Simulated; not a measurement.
Bi+, 82 electrons, occupied as [Xe] 4f14 5d10 6s1 6p2 7s1 (not the ground configuration). Calculated with a radial shooting solver on a logarithmic mesh with Libxc functionals: scalar-relativistic Kohn-Sham, BLYP, spin-polarised, spherical densities, point nucleus; open shells are filled with parallel spins first (spin-orbit coupling, left out, can overturn this in heavy ions).

Normalised radial functions P(r) = r R(r), r in bohr:

| r | 6s down | 6p up | 6p down |
|---|---|---|---|
| 0.00136 | 0.0472 | 0.0017 | 0.0017 |
| 0.001873 | 0.0578 | 0.0029 | 0.0028 |
| 0.0026 | 0.0694 | 0.0049 | 0.0048 |
| 0.00358 | 0.0805 | 0.0082 | 0.0081 |
| 0.004931 | 0.0890 | 0.0135 | 0.0133 |
| 0.006845 | 0.0910 | 0.0222 | 0.0220 |
| 0.009426 | 0.0812 | 0.0352 | 0.0348 |
| 0.01298 | 0.0536 | 0.0535 | 0.0528 |
| 0.01802 | 0.0030 | 0.0770 | 0.0760 |
| 0.02482 | -0.0632 | 0.0995 | 0.0982 |
| 0.03417 | -0.1235 | 0.1091 | 0.1077 |
| 0.04744 | -0.1350 | 0.0852 | 0.0841 |
| 0.06533 | -0.0551 | 0.0128 | 0.0126 |
| 0.08997 | 0.0981 | -0.0913 | -0.0901 |
| 0.1249 | 0.1987 | -0.1525 | -0.1505 |
| 0.172 | 0.0819 | -0.0721 | -0.0711 |
| 0.2369 | -0.1887 | 0.1228 | 0.1213 |
| 0.3288 | -0.2564 | 0.2157 | 0.2129 |
| 0.4528 | 0.0793 | 0.0212 | 0.0205 |
| 0.6286 | 0.4178 | -0.2850 | -0.2815 |
| 0.8657 | 0.2178 | -0.2997 | -0.2942 |
| 1.192 | -0.3835 | 0.0688 | 0.0724 |
| 1.655 | -0.7983 | 0.5300 | 0.5256 |
| 2.279 | -0.7172 | 0.7151 | 0.7055 |
| 3.138 | -0.3806 | 0.5585 | 0.5627 |
| 4.357 | -0.1110 | 0.2645 | 0.2738 |
| 6 | -0.0167 | 0.0737 | 0.0793 |
| 8.262 | -0.0010 | 0.0100 | 0.0120 |
| 11.47 | 0.0000 | 0.0005 | 0.0007 |
| 15.8 | 0.0000 | 0.0000 | 0.0000 |

6s down (empty): eigenvalue -25.069 eV, 5 radial nodes at r = 0.0183, 0.0740, 0.190, 0.427, 0.981 bohr, <r> = 2.06 bohr, 90 % of the charge inside 2.98 bohr. 6p up: eigenvalue -15.290 eV, 4 radial nodes at r = 0.0681, 0.195, 0.463, 1.14 bohr, <r> = 2.62 bohr, 90 % of the charge inside 3.83 bohr. 6p down (empty): eigenvalue -13.549 eV, 4 radial nodes at r = 0.0681, 0.195, 0.463, 1.13 bohr, <r> = 2.65 bohr, 90 % of the charge inside 3.89 bohr.

The calculation behind this took 0.38 s of wall time on one thread (processor not recorded).
